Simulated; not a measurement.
Problem. The mean radii <r> (bohr) of the occupied orbitals of an atom or ion are listed with their occupations. Calculated with a radial shooting solver on a logarithmic mesh with Libxc functionals: Dirac Kohn-Sham, PBE, spin-unpolarised, spherical densities, point nucleus.

orbital      occ.      <r>
1s1/2           2  0.01257
2s1/2           2  0.05193
2p1/2           2  0.04175
2p3/2           4  0.05271
3s1/2           2   0.1356
3p1/2           2   0.1270
3p3/2           4   0.1466
3d3/2           4   0.1260
3d5/2           6   0.1317
4s1/2           2   0.2930
4p1/2           2   0.2906
4p3/2           4   0.3283
4d3/2           4   0.3227
4d5/2           6   0.3336
4f5/2           6   0.3175
4f7/2           8   0.3228
5s1/2           2   0.5943
5p1/2           2   0.6122
5p3/2           4   0.6841
5d3/2           4   0.7353
5d5/2           6   0.7565
6s1/2           2    1.124
5f5/2    0.428571   0.8789
5f7/2    0.571429   0.8892

Name the element and its charge. Open shells, if any, are shared by 2j + 1.

Solution. Z = 97, berkelium, charge +16: Bk16+ in [Hg] 5f1. The 1s radius gives Z: for a bare nucleus <r> = (2 gamma + 1)/(2Z) with gamma = sqrt(1 - (Z/c)^2), 0.01244 bohr for Z = 97, and screening makes it slightly larger (0.01257 here). The occupations add up to 81, and the charge is Z minus that.

The calculation behind this took 0.22 s on one thread (processor not recorded).
